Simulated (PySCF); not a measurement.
NMR data simulated for an unnamed compound:

$^{1}$H NMR (600 MHz, computed): δ 6.78 (br, 1H), 6.48 (m, 1H), 6.33 (m, 1H), 3.23 (d, 3H).

$^{13}$C{$^{1}$H} NMR (computed): δ 163.9 (C), 136.2 (CH), 133.1 (CH), 25.4 (CH3).

[PySCF 2.14: coordinates at the GFN2-xTB level; shieldings: GIAO PBE0/pcSseg-1; averaged over atoms made equivalent by symmetry, fast rotation or ring inversion; relativity neglected; one conformer; no solvent]

Scale: $^{1}$H (σref 31.72) and $^{13}$C (σref 186.93) against TMS (reference shieldings calculated alike).

Q: Which of these does the molecule contain: a Si–H bond, a carboxylic acid, a C≡C triple bond, an amide, an NH or NH2 group, a non-aromatic C=C double bond?

A: 
- A Si–H bond: no.
- A carboxylic acid: no.
- A C≡C triple bond: no.
- An amide: yes (δC 163.9).
- An NH or NH2 group: yes (δH 6.78 (br)).
- A non-aromatic C=C double bond: yes.

The data belong to `CNC(=O)/C=C\Cl`, C₄H₆ClNO; they needn't prove each group on their own.

Carbon signals by region: 1 in the far downfield region (above 160 ppm), 2 in the sp2 and nitrile region (100–160 ppm), 1 below 50 ppm. Above 160 ppm: 163.9, amide carbonyl carbon.

The OH or NH signal is concentration- and solvent-dependent in practice; the value given is the gas-phase one. Amide-type NH protons are broadened by 14N but still split neighbouring CH signals. Carbons that carry Cl, above all several Cl atoms, come out too deshielded, partly because spin–orbit coupling is missing. Shifts are as computed. Against solution values, carbons near 30 ppm lie about +3 ppm off and those near 130 ppm about +5 ppm; carbons on Cl a further +6 ppm. Of 1211 compounds with measured shifts, 218 miss one by over three times the rms of a fit or turn the order of signals round; such compounds aren't used in these exercises. The C=O carbon of an acid or of an amide with N–H lies up to 10 ppm further downfield in solution, through hydrogen bonding that the calculation lacks. Multiplicities follow the n + 1 count of equivalent neighbours, as no J values were calculated; m marks all less simple cases, F and P coupling included.

Timing: the PBE0/pcSseg-1 NMR shielding run behind this (13 atoms in its input) took 30 s on one thread (processor not recorded).
